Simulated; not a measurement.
Results of a calculation; reference values are marked as such.
Question: Coherent X-ray form factor from a spherical all-electron density. Level of theory: scalar-relativistic Kohn-Sham, PBE, spin-polarised, spherical densities, finite nucleus; Fermi nuclear charge, rms radius of each element as measured or else 0.836 A^(1/3) + 0.57 fm (a radial shooting solver on a logarithmic mesh with Libxc functionals).

| sin(theta)/lambda (1/angstrom) | f0 (electrons) |
|---|---|
| 0.05 | 99.221 |
| 0.1 | 96.984 |
| 0.15 | 93.561 |
| 0.2 | 89.322 |
| 0.25 | 84.652 |
| 0.3 | 79.883 |
| 0.4 | 70.918 |
| 0.5 | 63.317 |
| 0.6 | 57.091 |
| 0.8 | 47.677 |
| 1 | 40.892 |
| 1.25 | 34.585 |
| 1.5 | 29.593 |
| 2 | 21.762 |

The species is in the configuration that NIST lists as its ground one. Which atom or ion scatters so?

Answer: The rutherfordium ion Rf4+, [Rn] 5f14. Extrapolating in s^2 from the first two rows gives f0(0) = 100.0, near the electron count 100; among species with that count, the fall with angle is slower the higher Z, and the table is that of Z = 104; from so few rows the species is fixed only to a neighbour or two.

The run behind this took 0.38 s of wall time on one thread (processor not recorded).
